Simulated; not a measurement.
Consider the ligand exchange at the Si–O bond: `[SiH3][O][Ga]([Br])[Br]` + `CO[AsH2]` → `CO[AsH][SiH3]` + `[OH][Ga]([Br])[Br]`.

Gas-phase electronic energies from the program, PBE0-D4/def2-TZVP geometries. CCSD(T)/CBS adds triple-zeta CCSD(T) − MP2 to the extrapolated MP2 energy (def2 sets, frozen cores). DFT in def2-TZVPP. HSE06 is defined as in plane-wave codes. For As, Br, Ga outer-core shells are correlated without core-valence functions, which leaves a few kJ/mol of doubt a bond. Scalar relativity is left out up to krypton. One conformer a species, not always the lowest.

`[SiH3][O][Ga]([Br])[Br]`:

Cartesian coordinates in Å:
```
Si -0.935 0.093 -1.124
O 0.137 0.679 -0.028
Ga 1.119 0.067 1.295
Br 2.418 1.521 2.425
Br 1.052 -2.134 1.819
H -2.300 0.061 -0.536
H -0.926 0.994 -2.303
H -0.564 -1.283 -1.549
```

`CO[AsH2]`:

```xyz
8

C    -0.478   -0.273    0.841
O     0.734   -0.711    0.278
As    1.262    0.028   -1.257
H    -1.325   -0.458    0.168
H    -0.451    0.799    1.074
H    -0.636   -0.831    1.767
H     0.982    1.493   -0.882
H    -0.088   -0.047   -1.990
```

`CO[AsH][SiH3]`:

Z-matrix (Å, degrees):
```
C
O 1 1.409
H 1 1.092 2 107.4
H 1 1.098 2 111.7 3 -118.8
H 1 1.098 2 112.2 3 119.2
As 2 1.809 1 114.9 3 -171.1
Si 6 2.372 2 93.0 1 -176.4
H 6 1.539 2 97.7 1 -84.9
H 7 1.484 6 111.6 2 47.1
H 7 1.485 6 109.0 2 -74.5
H 7 1.488 6 107.2 2 167.6
```

`[OH][Ga]([Br])[Br]`:

Z-matrix (Å, degrees):
```
Ga
O 1 1.767
Br 1 2.255 2 118.3
Br 1 2.270 2 120.3 3 -180.0
H 2 0.961 1 112.8 3 -180.0
```

**Question.** Is it downhill or uphill in electronic energy at CCSD(T)/CBS, and by how much? (Best estimate.)

**Answer.** Computed: Uphill: ΔE = +19.7 kcal/mol.

**Question.** What do these levels give: BLYP-D4, HSE06-D4, CAM-B3LYP-D4, revPBE, PBE0, r2SCAN0, HSE06, BHLYP, RPA@PBE/def2-TZVPP, CCSD/def2-SVP, MP2/def2-TZVPP, CCSD/CBS(def2)? (Estimate.)

**Answer.** Computed: BLYP-D4 17.9, HSE06-D4 16.3, CAM-B3LYP-D4 21.4, revPBE 13.5, PBE0 16.2, r2SCAN0 19.1, HSE06 16.1, BHLYP 22.2, RPA@PBE/def2-TZVPP 20.8, CCSD/def2-SVP 20.9, MP2/def2-TZVPP 20.7, CCSD/CBS(def2) 20.5 kcal/mol.

Largest T1 diagnostic among the species: 0.012.

In def2-TZVPP, CCSD(T) changes the Hartree–Fock value by −5.6 kcal/mol (the triples alone add −0.8 kcal/mol) and MP2 changes it by −5.3 kcal/mol. From PBE to PBE0 (25 % exact exchange), in def2-TZVPP and without D4, ΔE moves by +2.2 kcal/mol.

Wall times of runs on species here (5 to 11 atoms): HSE06-D4/def2-TZVPP single point, 2.6 s on 2 threads; PBE0-D4/def2-TZVPP single point (4 runs), 2.4 to 12 s each on 2 to 4 threads; CAM-B3LYP-D4/def2-TZVPP single point (4 runs), 2.7 to 14 s each on 2 to 4 threads; B3LYP-D4/def2-TZVPP single point (4 runs), 3 to 17 s each on 2 to 4 threads; CCSD(T)/def2-TZVPP single point (4 runs), 4.4 s to 2.2 min each on 2 to 4 threads, plus one NVIDIA H100 GPU for 2 of the runs; PBE0-D4/def2-TZVP vibrational analysis (4 runs), 65 s to 13 min each on 2 to 4 threads, plus one NVIDIA H100 GPU for one of the runs. The processor wasn't recorded. Some GPUs were shared with other jobs. The program was a development build.
